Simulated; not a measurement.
Cost and result for the atomization energy of CH₇AlSiTe (`[CH3][AlH][Te][SiH3]`) (11 atoms, 10 bonds).

```csv
atom,x (Å),y (Å),z (Å)
C1,-1.4420,1.0152,-0.1088
Al2,-0.9506,-0.3318,-1.4268
Te3,1.1323,-1.7561,-1.2182
Si4,1.8254,-0.7008,0.9328
H5,-1.4495,2.0059,-0.5759
H6,-2.4592,0.8302,0.2519
H7,-0.7793,1.0582,0.7571
H8,-1.8249,-0.6200,-2.7170
H9,0.7963,-0.8984,1.9852
H10,3.0879,-1.3578,1.3543
H11,2.0637,0.7554,0.7654
```

Total charge 0; spin multiplicity 1. Correlated methods include outer-core shells of Te, which these sets cover unevenly. Te takes the def2 core potential. The structure was optimised at the PBE0-D4/def2-TZVP level. It is one conformer, not always the lowest. Program: an electronic-structure code. All runs use 4 threads of an Arm Neoverse V1 on a shared host. Times are those of one run each, without the atoms' runs, and a repeat can differ threefold. Electronic energies, without spin–orbit coupling; frozen cores. CCSD(T)/CBS adds CCSD(T) − MP2 in def2-TZVPP to the MP2 limit, and its time is that of the two runs behind it. T1 = 0.011. With those shells the extrapolation isn't a true limit. B3LYP takes the VWN-RPA correlation (the form of Gaussian; ORCA's B3LYP/G).

CCSD(T)/CBS is a level of theory with its own doubt, some kJ/mol a heavy atom from the limit and from the frozen cores, so smaller differences don't rank the functionals.

```csv
level,functions,wall time
PBE-D4/def2-TZVPP (with forces),263,3.3 s
PBE0-D4/def2-TZVPP,263,5.5 s
r2SCAN-D4/def2-TZVPP (with forces),263,6.5 s
B3LYP-D4/def2-TZVPP (with forces),263,8 s
B2PLYP/def2-TZVPP,263,8.5 s
ωB97X-V/def2-TZVPP,263,12 s
ωB97M-V/def2-TZVPP (with forces),263,18 s
MP2/def2-QZVPP,489,40 s
CCSD(T)/def2-TZVPP,263,4.3 min
CCSD(T)/CBS(def2),–,4.9 min
```

Task: What atomization energy does each give, and how far from CCSD(T)/CBS? (Best estimate.)

Result: Computed: 
| level | atomization (kcal/mol) | difference from CCSD(T)/CBS | per bond |
| --- | --- | --- | --- |
| PBE-D4/def2-TZVPP (with forces) | 802.4 | -7.5 | -0.7 |
| PBE0-D4/def2-TZVPP | 799.4 | -10.5 | -1.0 |
| r2SCAN-D4/def2-TZVPP (with forces) | 805.9 | -4.0 | -0.4 |
| B3LYP-D4/def2-TZVPP (with forces) | 802.7 | -7.2 | -0.7 |
| B2PLYP/def2-TZVPP | 792.2 | -17.7 | -1.8 |
| ωB97X-V/def2-TZVPP | 809.1 | -0.8 | -0.1 |
| ωB97M-V/def2-TZVPP (with forces) | 803.2 | -6.7 | -0.7 |
| MP2/def2-QZVPP | 800.7 | -9.2 | -0.9 |
| CCSD(T)/def2-TZVPP | 786.6 | -23.3 | -2.3 |
| CCSD(T)/CBS(def2) | 809.9 | 0.0 | 0.0 |

From PBE to PBE0 (25 % exact exchange), in def2-TZVPP and without D4, the atomization energy moves by −2.2 kcal/mol: exact exchange takes away binding that semilocal exchange gives to molecules. In def2-TZVPP, CCSD(T) changes the Hartree–Fock value by +178.9 kcal/mol (the triples alone add +9.5 kcal/mol) and MP2 changes it by +179.3 kcal/mol; breaking electron pairs costs correlation energy, which Hartree–Fock lacks. The D4 term adds +10.7 kcal/mol with B3LYP and +5.7 kcal/mol with PBE0; it sums over pairs of atoms, weighted by their polarisabilities, and B3LYP, whose exchange is more repulsive, gets the larger term.

Spin–orbit coupling would lower the free Te atoms strongly, and the atomization energy with them, by more than many differences here.
